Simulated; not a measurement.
Values are calculated unless marked as measured or tabulated.
Problem. The mean radii <r> (bohr) of the occupied orbitals of an atom or ion are listed with their occupations. Level of theory: non-relativistic Kohn-Sham, TPSS, spin-polarised, spherical densities, point nucleus; meta-GGA in the generalised Kohn-Sham scheme (a radial shooting solver on a logarithmic mesh with Libxc functionals).

| orbital | occ. | <r> |
|---|---|---|
| 1s down | 1 | 0.01496 |
| 1s up | 1 | 0.01496 |
| 2s up | 1 | 0.06238 |
| 2s down | 1 | 0.06237 |
| 2p up | 3 | 0.05255 |
| 2p down | 3 | 0.05255 |
| 3s up | 1 | 0.1532 |
| 3s down | 1 | 0.1530 |
| 3p up | 3 | 0.1449 |
| 3p down | 3 | 0.1447 |
| 3d up | 5 | 0.1251 |
| 3d down | 5 | 0.1249 |
| 4s up | 1 | 0.3072 |
| 4s down | 1 | 0.3077 |
| 4p up | 3 | 0.3032 |
| 4p down | 3 | 0.3038 |
| 4d up | 5 | 0.2919 |
| 4d down | 5 | 0.2927 |
| 4f up | 6 | 0.2654 |

Name the element and its charge. Open shells, if any, are filled with parallel spins first.

Solution. Z = 101, mendelevium, charge +49: Md49+ in [Kr] 4d10 4f6. The 1s radius gives Z: for a bare nucleus <r> = 1.5/Z, 0.01485 bohr for Z = 101, and screening makes it slightly larger (0.01496 here). The occupations add up to 52, and the charge is Z minus that.

The run behind this took 0.16 s on one thread (processor not recorded).
